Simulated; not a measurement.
Values are calculated unless marked as measured or tabulated.
Task: The table gives one normalised radial function P(r) = r R(r) (large component) of Cf17+ in [Hg] 5f1 (r in bohr). Code: a radial shooting solver on a logarithmic mesh with Libxc functionals. Model: Dirac Kohn-Sham, relativistic LDA (MacDonald-Vosko exchange, VWN5 correlation), spin-unpolarised, spherical densities, finite nucleus; open shells fill j = l - 1/2 first; Fermi nuclear charge, rms radius 5.84 fm (estimated from 0.836 A^(1/3) + 0.57 fm).

| r | P |
|---|---|
| 0.0005131 | 0.0000 |
| 0.0006788 | 0.0000 |
| 0.0008982 | 0.0000 |
| 0.001188 | 0.0000 |
| 0.00156 | 0.0001 |
| 0.002064 | 0.0002 |
| 0.002731 | 0.0004 |
| 0.003613 | 0.0009 |
| 0.004781 | 0.0019 |
| 0.006326 | 0.0040 |
| 0.00837 | 0.0085 |
| 0.01099 | 0.0172 |
| 0.01454 | 0.0347 |
| 0.01923 | 0.0677 |
| 0.02545 | 0.1257 |
| 0.03367 | 0.2187 |
| 0.04455 | 0.3487 |
| 0.05895 | 0.4911 |
| 0.07737 | 0.5735 |
| 0.1024 | 0.4863 |
| 0.1355 | 0.1331 |
| 0.1792 | -0.4071 |
| 0.2371 | -0.7884 |
| 0.3138 | -0.5918 |
| 0.4151 | 0.2195 |
| 0.5449 | 1.0782 |
| 0.721 | 1.3784 |
| 0.954 | 0.9947 |
| 1.262 | 0.4257 |
| 1.67 | 0.0990 |
| 2.21 | 0.0106 |
| 2.924 | 0.0004 |

Which n and l does it have? It may be an empty orbital.

Result: n = 5, l = 2: the number of nodes gives n - l - 1 = 2, the rise at small r points to l (this Dirac orbital starts outside the nucleus as r^gamma with gamma = sqrt((l + 1)^2 - (Z/c)^2) = 2.91; the j = 5/2 orbital of l + 1 starts with the same power, but with a smaller coefficient, and then steepens), and the extent must fit the shell. The curve is that of 5d5/2; the two j differ most near the nucleus, where j = l - 1/2 has the larger amplitude, and in heavy atoms j = l - 1/2 is also the more compact. 5d5/2: eigenvalue -444.46 eV, 2 radial nodes at r = 0.146, 0.389 bohr, <r> = 0.739 bohr, 90 % of the charge inside 1.06 bohr.

The calculation behind this took 0.18 s (wall time) on one thread (processor not recorded).
